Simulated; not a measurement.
CH8AlGaSi (`[CH3][AlH][SiH2][GaH2]`). Total charge 0; spin multiplicity 1.

Cartesian coordinates in Å:
```
C 0.053 0.253 -2.424
Al 0.240 -0.986 -0.927
Si -0.851 -0.540 1.221
Ga 0.523 0.910 2.549
H -0.688 1.036 -2.249
H -0.220 -0.280 -3.341
H 1.014 0.740 -2.626
H 1.181 -2.263 -1.074
H -1.116 -1.808 1.964
H -2.163 0.135 0.980
H 0.458 2.471 2.351
H 1.569 0.332 3.574
```

(1) List the harmonic frequencies (cm⁻¹, unscaled) at PBE0-D4/def2-TZVP. (Estimate.)

(2) Is this a minimum?

(3) Give the ideal-gas thermochemistry at 298.15 K and 1 bar (rigid rotor, harmonic oscillator; point group C1, symmetry number 1).

(4) And at 400, 500, 600, 800 and 1000 K?

Results:

(1) The calculation gave: 20, 35, 67, 81, 134, 310, 318, 361, 391, 413, 486, 540, 595, 618, 634, 668, 748, 762, 916, 1214, 1434, 1441, 1895, 1943, 1950, 2175, 2190, 3031, 3102, 3135.

(2) Yes, all 30 modes are real.

(3) Zero-point energy 189.0 kJ/mol; H(298) − E = 217.5 kJ/mol; entropy 427.1 J/(mol·K), of which translation 170.9, rotation 120.6, vibration 135.6; G(298) − E = 90.1 kJ/mol. Modes under 100 cm⁻¹ are hindered rotations or soft bends, so the harmonic entropy is rough.

(4) 
```tsv
T (K)	H − E (kJ/mol)	S (J/mol/K)	G − E (kJ/mol)
400	233.2	472.4	44.3
500	250.5	510.9	-4.9
600	269.3	545.1	-57.8
800	310.3	603.9	-172.8
1000	354.9	653.7	-298.7
```

Wall-clock times of runs on this molecule (12 atoms): PBE0-D4/def2-TZVP vibrational analysis, 2.7 min; PBE0-D4/def2-TZVP relaxation, 3.5 min. They ran on 4 threads of Arm Neoverse V2. The hosts were shared with other jobs. The program was a development build.
